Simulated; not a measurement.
Program: an electronic-structure code.

Input file:

```yaml
crystal:
  periodic: [false, false, false]
  atoms:
    - { symbol: B, position_ang: [-0.457165, -1.120836, -1.474782] }
    - { symbol: C, position_ang: [0.337139, -0.179918, -0.479662] }
    - { symbol: C, position_ang: [1.61294, -0.721566, 0.167545] }
    - { symbol: S, position_ang: [0.740034, 0.225681, -2.348087] }
    - { symbol: C, position_ang: [-0.296778, 1.026082, 0.223537] }
    - { symbol: Si, position_ang: [-1.123694, 0.544364, 1.857283] }
    - { symbol: H, position_ang: [-1.578932, -0.894023, -1.715076] }
    - { symbol: H, position_ang: [0.028362, -2.160566, -1.684819] }
    - { symbol: H, position_ang: [1.978068, -1.606662, -0.387676] }
    - { symbol: H, position_ang: [2.415687, 0.021286, 0.206976] }
    - { symbol: H, position_ang: [1.42922, -1.040945, 1.199509] }
    - { symbol: H, position_ang: [-0.115686, 1.254147, -2.405476] }
    - { symbol: H, position_ang: [-1.067057, 1.451705, -0.427929] }
    - { symbol: H, position_ang: [0.477877, 1.789393, 0.419786] }
    - { symbol: H, position_ang: [-1.911255, 1.648422, 2.390089] }
    - { symbol: H, position_ang: [-1.984882, -0.605659, 1.65172] }
    - { symbol: H, position_ang: [-0.106056, 0.270801, 2.85588] }
magnetization:
  spin_polarized: true
  initial_magnetization: 1
basis:
  gaussian: { orbitals: STO-3G }
hamiltonian:
  xc: r2scan
md:
  timestep: 0.25
  n_steps: 25
  ensemble: nvt_nose_hoover
  temperature: 500.0
  initial_velocities: maxwell_boltzmann
  seed: 92299
  masses: [{ species: H, mass: 2.014 }]
scf:
  lower_state_search: "off"
```

Command:

```bash
$ dft run input.yaml --threads 1 --pin off --max-ram 2048MiB --backend cpu --events-out ev --progress --plain --runs-dir out
```

What does the program answer?

The program refused the input.

```
Error: a molecule whose nuclei and cores have a total charge of 64 cannot have a net charge of 0 together with 1 unpaired electrons
```

The r2SCAN/STO-3G dynamics run behind this (17 atoms in its input) lasted 0.02 s of wall time on one thread of Arm Neoverse V2. The host was shared, so the time is rough. The program was a development build.
